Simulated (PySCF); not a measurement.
Order these species by their calculated properties.

Species are written as SMILES; each is one conformer at its optimised geometry, gas phase, non-relativistic unless stated. Electronic properties by PySCF.

The conformers computed, where there is a choice (atom-mapped SMILES and torsion angles):
- `[F:1][C:2]([F:3])([F:4])[S:5][CH2:6][CH:7]([SiH3:8])[SiH3:9]`: F1–C2–S5–C6 -164°, C2–S5–C6–C7 -69°, S5–C6–C7–Si8 -177°
- `[CH:1]#[C:2][CH:3]([C:4]#[CH:5])[S:6][SiH3:7]`: C2–C3–S6–Si7 61°
- `[O-:1][CH:2][c:3]1[n:4][cH:5][cH:6][nH:7]1`: O1–C2–C3–N4 180°
- `[CH2:1]=[C:2][C@H:3]1[CH:4]=[C:5]([CH3:6])[CH2:7]1`: C1–C2–C3–C4 16°
- `[NH2:1][CH2:2][C@:3]1([F:4])[SiH2:5][Si@H:6]([F:7])[SiH2:8]1`: N1–C2–C3–F4 -77°, H–N1–C2–C3 -177°, H–N1–C2–C3 65°
- `[CH:1]#[C:2][SiH:3]([C:4]#[CH:5])[S:6][CH3:7]`: C2–Si3–S6–C7 -58°
- `[H]/[N:4]=[CH:3]/[C:2]([CH2+:1])[O:5][C:6]([F:7])([F:8])[F:9]`: C1–C2–C3–N4 -144°, C1–C2–O5–C6 -16°, C2–O5–C6–F7 -171°
- `[CH:1]#[C:2][C:3]#[C:4][CH2:5][S:6][SiH3:7]`: C4–C5–S6–Si7 -61°
- `[CH:1]#[C:2][C:3]#[C:4][SiH2:5][S:6][CH3:7]`: C4–Si5–S6–C7 58°
- `[CH:1]#[C:2][CH2:3][C:4]1=[CH:5][S:6][SiH2:7]1`: C2–C3–C4–C5 -121°

Task: Rank by smallest rotational constant, highest first (GFN2-xTB).
A. `C=[C][C@H]1C=C(C)C1` [radical]
B. `[O-][CH]C1=NC=CN1` [radical]
C. `NC[C@]1(F)[SiH2][Si@H](F)[SiH2]1`
D. `C#C[SiH](C#C)SC`
E. `[SiH3]C(CSC(F)(F)F)[SiH3]`
F. `S(C(C#C)C#C)[SiH3]`
G. `[H]/N=C/[C]([CH2+])OC(F)(F)F` [radical]

Result: B (1.689 GHz), A (1.495 GHz), F (1.214 GHz), D (1.086 GHz), G (0.964 GHz), C (0.694 GHz), E (0.509 GHz).

Task: Rank by lowest triplet excitation (Tamm–Dancoff), highest first (TDA B3LYP/def2-SVPD at GFN2-xTB geometries).
A. `C#CC1=C[SiH2]CS1`
B. `NC[C@]1(F)[SiH2][Si@H](F)[SiH2]1`
C. `C#C[SiH](C#C)SC`
D. `C#CC#CCS[SiH3]`
E. `S(C(C#C)C#C)[SiH3]`

Result: C (4.37 eV), E (4.25 eV), B (3.93 eV), D (3.71 eV), A (2.84 eV).

Task: By how much do the two ends of that ranking differ?

Result: By 1.53 eV, between `C#C[SiH](C#C)SC` and `C#CC1=C[SiH2]CS1`.

Task: Rank by static isotropic polarisability, highest first (B3LYP/def2-SVPD at GFN2-xTB geometries).
A. `NC[C@]1(F)[SiH2][Si@H](F)[SiH2]1`
B. `C#C[SiH](C#C)SC`
C. `C(S[SiH3])C#CC#C`
D. `C#CC1=C[SiH2]CS1`

Result: A (117.2 au), C (114.6 au), D (106.2 au), B (102.6 au).

Task: Rank by dipole moment, lowest first (B3LYP/def2-SVPD at GFN2-xTB geometries).
A. `C#C[SiH](C#C)SC`
B. `F[Si@H]1[SiH2][C@@](CN)([SiH2]1)F`
C. `C#CC#C[SiH2]SC`
D. `C#CC#CCS[SiH3]`

Result: D (1.11 D), C (1.72 D), A (1.91 D), B (2.31 D).

Task: Rank by HOMO–LUMO gap, lowest first (B3LYP/def2-SVPD at GFN2-xTB geometries).
A. `C#CC(C#C)S[SiH3]`
B. `C#CC1=C[SiH2]CS1`
C. `C#CC#CCS[SiH3]`
D. `NC[C@]1(F)[SiH2][Si@H](F)[SiH2]1`
E. `C#CC#C[SiH2]SC`

Result: B (4.56 eV), E (4.99 eV), D (5.26 eV), C (5.53 eV), A (5.91 eV).

Task: By how much do the two ends of that ranking differ?

Result: By 1.35 eV, between `C#CC(C#C)S[SiH3]` and `C#CC1=C[SiH2]CS1`.

Task: Rank by electronic spatial extent ⟨r²⟩ about the centre of nuclear charge, lowest first (B3LYP/def2-SVPD at GFN2-xTB geometries).
A. `C#CC(C#C)S[SiH3]`
B. `NC[C@]1(F)[SiH2][Si@H](F)[SiH2]1`
C. `C#CC#C[SiH2]SC`
D. `C#CC1=C[SiH2]CS1`
E. `C([SiH](SC)C#C)#C`
F. `C#CC#CCS[SiH3]`
G. `C#CCC1=CS[SiH2]1`

Result: A (1115 bohr²), D (1146 bohr²), E (1183 bohr²), G (1236 bohr²), F (1557 bohr²), C (1644 bohr²), B (1728 bohr²).

Task: By how much do the two ends of that ranking differ?

Result: By 613 bohr², between `NC[C@]1(F)[SiH2][Si@H](F)[SiH2]1` and `C#CC(C#C)S[SiH3]`.

Run times: 11 timed runs behind this (inputs of 11 to 18 atoms) needed 29 s to 2.1 min of wall time each (median 56 s), on one thread of various Arm Neoverse and Intel Xeon processors. The hosts were shared, so the times are rough.
